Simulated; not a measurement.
One change: `O[SiH](O)CCl` becomes `O[SiH](Cl)CCl`.

PBE0-D4/def2-TZVP geometries, multiplicity 1. Each molecule was computed in one conformer, which needn't be the lowest.

```json
{"property": "LUMO energy (PBE/def2-TZVPP) / eV", "`O[SiH](O)CCl`": "-0.92"}
{"property": "HOMO energy (B3LYP/def2-TZVPP) / eV", "`O[SiH](O)CCl`": "-7.83"}
{"property": "HOMO–LUMO gap (PBE/def2-TZVPP) / eV", "`O[SiH](O)CCl`": "5.73"}
{"property": "LUMO energy (ωB97M-V/def2-TZVPP) / eV", "`O[SiH](O)CCl`": "1.93"}
{"property": "size of the dipole moment (ωB97M-V/def2-TZVPP) / D", "`O[SiH](O)CCl`": "1.55"}
{"property": "size of the dipole moment (B3LYP/def2-TZVPP) / D", "`O[SiH](O)CCl`": "1.53"}
```

Question: What does the change do to each property? (Best estimate.)

Answer: the program gave:
```json
{"property": "LUMO energy (PBE/def2-TZVPP) / eV", "`O[SiH](Cl)CCl`": "-1.18", "shift": "-0.26"}
{"property": "HOMO energy (B3LYP/def2-TZVPP) / eV", "`O[SiH](Cl)CCl`": "-8.16", "shift": "-0.33"}
{"property": "HOMO–LUMO gap (PBE/def2-TZVPP) / eV", "`O[SiH](Cl)CCl`": "5.84", "shift": "0.11"}
{"property": "LUMO energy (ωB97M-V/def2-TZVPP) / eV", "`O[SiH](Cl)CCl`": "1.76", "shift": "-0.17"}
{"property": "size of the dipole moment (ωB97M-V/def2-TZVPP) / D", "`O[SiH](Cl)CCl`": "1.56", "shift": "0.01"}
{"property": "size of the dipole moment (B3LYP/def2-TZVPP) / D", "`O[SiH](Cl)CCl`": "1.58", "shift": "0.05"}
```

With PBE0 the HOMO falls by 0.34 eV and the LUMO falls by 0.28 eV, so the gap widens by about 0.06 eV. PBE moves the HOMO by -0.37 eV and ωB97M-V by -0.32 eV. Dipoles are sizes alone; their direction can turn.

B3LYP here is the variant with VWN-RPA as its local correlation; programs differ in this.

Positive LUMOs are unbound, so they and the gaps depend on the basis.

Wall-clock times of runs on species here (9 to 10 atoms): PBE0-D4/def2-TZVPP single point (2 runs), 2.5 to 6 s each; wB97M-V/def2-TZVPP single point (2 runs), 7.5 to 19 s each; PBE0-D4/def2-TZVP relaxation (2 runs), 27 to 55 s each. They ran on 4 threads of AMD EPYC 7R13 or Arm Neoverse N1. The hosts were shared with other jobs. The program was a development build.
